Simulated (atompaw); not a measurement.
**Building the PAW (atompaw) potential for S (Z = 16) (PBE, non-relativistic).**

```
Element                 : sulfur
Generator               : atompaw 4.2.0.5
Type                    : PAW
Functional              : PBE
Relativity              : non-relativistic
Frozen core             : [Ne]
Valence charge          : 6
Reference configuration : 3s2 3p4
Partial waves           : 3s (bound): rc 1.55 bohr; 3s channel at -0.95 Ry: rc 1.55 bohr; 3p (bound): rc 1.55 bohr; 3p channel at 0.15 Ry: rc 1.45 bohr; 3d channel at -0.15 Ry: rc 1.55 bohr
Local potential         : vpsmatchnc scheme with l = 3 at 1 Ry, radius 1.40 bohr
Core correction         : smooth core density matched at 0.90 bohr
Augmentation charge     : besselshape compensation charge, radius 1.30 bohr; PAW radius 1.55 bohr; waves and projectors: custom rrkj gramschmidtortho
```

All-electron outer shells of the reference configuration (PBE, non-relativistic, ld1.x):

```json
{"shell": "2p", "level (eV)": "-156.49", "outermost node (bohr)": "–", "outermost maximum (bohr)": "0.33"}
{"shell": "3s", "level (eV)": "-17.14", "outermost node (bohr)": "0.60", "outermost maximum (bohr)": "1.42"}
{"shell": "3p", "level (eV)": "-7.02", "outermost node (bohr)": "0.58", "outermost maximum (bohr)": "1.61"}
```

Problem. Estimate the cutoffs (Ry, on a coarse ladder) from which the occupation-weighted sum of valence levels, in a spherical-Bessel basis at the reference potential, stays within 10 and 1 mRy of its value at 400 Ry.

Solution. 18 Ry and 30 Ry.

Problem. What does a ghost test show?

Solution. No extra level below or beside the all-electron valence levels (s, p, d, f tested).

Problem. Is the overlap operator S = 1 + Σ q|β⟩⟨β| positive definite (Bessel basis up to 400 Ry)?

Solution. Yes: its lowest eigenvalue is 0.36 (s channel).

Problem. Which valence shell sets the plane-wave cutoff?

Solution. 3p: its level needs 21 Ry to come within 1 mRy, against 15 Ry for 3s.

Timing: the atompaw run behind this took 0.35 s on one thread (processor not recorded).
